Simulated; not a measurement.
A set of 12 reactions (group exchange), with CCSD(T)/CBS values in kJ/mol:

```tsv
reaction	ΔE
`S=C[SiH2]S` + `COCO` → `CO[SiH2]S` + `OCC=S`	-123.0
`O/C=C/[SiH2]Cl` + SiH₄ → `[SiH3]/C=C\[SiH2]Cl` + H₂O	-41.8
`CO[SiH2]B(O)F` + SiH₄ → `OB(F)[SiH2][SiH3]` + CH₃OH	84.8
`C=C[SiH2][SiH2]Cl` + CH₃NH₂ → `NC[SiH2][SiH2]Cl` + `C=C`	13.8
`C[N]([SiH3])[GeH3]` + `BB` → `BB[SiH3]` + `C[NH][GeH3]`	59.2
`N[SiH]([AsH2])C=O` + `NC[SiH3]` → `NC([SiH3])[AsH2]` + `N[SiH2]C=O`	57.3
`F[SiH2]C(Cl)Br` + `CC(F)F` → `CC(F)(F)[SiH2]F` + `ClCBr`	34.0
`[CH3][Ge]([CH3])([CH3])[C]#N` + `c1ccncc1` → `Cc1ccccn1` + `[CH3][GeH]([CH3])[C]#N`	21.4
`OB(O)CF` + `CCOC(F)F` → `OB(F)CF` + `CCOC(O)F`	-34.1
`CO[SiH](C)S` + CH₄ → `CO[SiH](C)C` + H₂S	73.9
`NBO` + `CBC` → `CB(C)BN` + H₂O	140.6
`C=C(C)B(F)Cl` + CH₄ → `C=C(C)B(C)F` + HCl	92.5
```

Isolated molecules relaxed with PBE0-D4/def2-TZVP; ΔE leaves out vibrations. CBS: MP2 limit from def2 TZ/QZ plus the TZ coupled-cluster correction, frozen cores. This one scheme is used for every species. Double bonds are as drawn, so ΔE can hold a change between cis and trans. DFT in def2-TZVPP. For As, Br, Ge outer-core shells are correlated without core-valence functions, which leaves a few kJ/mol of doubt a bond. Scalar relativity is left out up to krypton. One conformer a species, not always the lowest.

Problem. Give the mean, mean absolute and largest difference (level minus CCSD(T)/CBS, kJ/mol) for: PBE-D4, r2SCAN-D4, ωB97X-V, B2PLYP, r2SCAN, PBE0, HF/def2-TZVPP, MP2/def2-TZVPP, CCSD/def2-TZVPP, CCSD(T)/def2-TZVPP, SCS-MP2/def2-QZVPP, HF/CBS(def2), MP2/CBS(def2), CCSD/CBS(def2). (Estimate.)

Solution. Computed: 
```tsv
level	mean	mean absolute	largest
PBE-D4	-2.0	7.9	-22.7
r2SCAN-D4	1.3	6.5	19.5
ωB97X-V	0.9	3.3	17.2
B2PLYP	3.0	4.6	17.1
r2SCAN	1.5	7.0	21.5
PBE0	-0.5	7.2	21.1
HF/def2-TZVPP	7.1	9.3	28.1
MP2/def2-TZVPP	3.1	4.5	10.1
CCSD/def2-TZVPP	1.2	2.6	8.1
CCSD(T)/def2-TZVPP	0.9	1.9	6.8
SCS-MP2/def2-QZVPP	3.2	4.1	11.9
HF/CBS(def2)	7.1	9.8	28.0
MP2/CBS(def2)	2.2	4.3	9.7
CCSD/CBS(def2)	0.3	1.2	2.6
```

The largest T1 diagnostic in the set is 0.016, for `OCC=S` (customary mark 0.02).

CCSD(T)/CBS is a level of theory with its own doubt, and the functionals carry their triple-zeta basis error, so these figures describe this set and don't rank the functionals.

Wall-clock times of runs on species here (2 to 15 atoms): PBE-D4/def2-TZVPP single point (45 runs), 0.2 to 18 s each on 2 to 4 threads, plus one NVIDIA H100 GPU for 3 of the runs; CCSD(T)/def2-QZVPP single point (10 runs), 0.95 to 87 s each on 2 threads, plus one NVIDIA H100 GPU for 4 of the runs; MP2/def2-QZVPP single point (35 runs), 2.7 to 84 s each on 2 to 4 threads, plus one NVIDIA H100 GPU for 4 of the runs; PBE0-D4/def2-TZVP vibrational analysis (34 runs), 0.8 s to 9.5 min each on 2 to 4 threads, plus one NVIDIA H100 GPU for 3 of the runs. They ran on various AMD EPYC, Arm Neoverse and Intel Xeon processors (where recorded). Some hosts and some GPUs were shared, so the times are rough. The program was a development build.
